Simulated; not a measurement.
Program: an electronic-structure code. Geometries: PBE0-D4/def2-TZVP. ΔE: electronic, gas phase. CBS: MP2 limit from def2 TZ/QZ plus the TZ coupled-cluster correction, frozen cores. This one scheme is used for every species. Functionals use def2-TZVPP. For As outer-core shells are correlated without core-valence functions, which leaves a few kJ/mol of doubt a bond. Scalar relativity is left out up to krypton. One conformer a species, not always the lowest.

`CO[SiH2]CO` + `[AsH3]` → `OC[SiH2][AsH2]` + CH₃OH  (ligand exchange at the Si–O bond)

| level | ΔE (kJ/mol) |
| --- | --- |
| PBE0-D4 | 48.3 |
| r2SCAN0-D4 | 58.0 |
| CCSD/def2-SVP | 60.1 |
| MP2/CBS(def2) | 56.5 |

(1) What does CCSD(T)/CBS give? (An estimate is asked.)

(2) What do rigid-rotor, harmonic-oscillator terms from PBE0-D4/def2-TZVP frequencies (298.15 K, 1 bar) make of the CCSD(T)/CBS value? (Best estimate.)

Largest T1 diagnostic among the species: 0.011.

Results:

(1) The program gave: +57.9 kJ/mol. The listed levels differ from it by -9.6, 0.1, 2.2, -1.4 kJ/mol.

(2) The program gave: ΔZPE = +7.0 kJ/mol, ΔH = +64.8 kJ/mol, ΔS = 11 J/(mol·K), ΔG = +61.6 kJ/mol.

Leaving LDA and LC-ωPBE aside and taking each functional with its dispersion term where it has one, the values, not all of them listed here, spread over 22.6 kJ/mol, from PBE-D4 to CAM-B3LYP-D4. LDA lies +7.5 kJ/mol from PBE without D4. In def2-TZVPP, CCSD(T) changes the Hartree–Fock value by −13.5 kJ/mol (the triples alone add −1.7 kJ/mol) and MP2 changes it by −14.9 kJ/mol. From BLYP to BHLYP (50 % exact exchange), in def2-TZVPP and without D4, ΔE moves by +6.4 kJ/mol.

CCSD(T)/CBS has its own doubt, a few kJ/mol and more with outer-core shells, so smaller differences from it don't rank the levels.

Wall-clock times of runs on species here (4 to 13 atoms): PBE-D4/def2-TZVPP single point (4 runs), 0.35 to 2.5 s each; CAM-B3LYP-D4/def2-TZVPP single point (4 runs), 0.4 to 4.1 s each; B3LYP-D4/def2-TZVPP single point (4 runs), 0.45 to 5.5 s each; CCSD(T)/def2-SVP single point (4 runs), 0.25 to 7 s each; PBE0-D4/def2-TZVP relaxation (4 runs), 1.4 to 48 s each; CCSD(T)/def2-TZVPP single point (4 runs), 0.95 s to 3.3 min each. They ran on 2 to 4 threads of Arm Neoverse V2 (where recorded). Some hosts were shared, and the program was a development build.
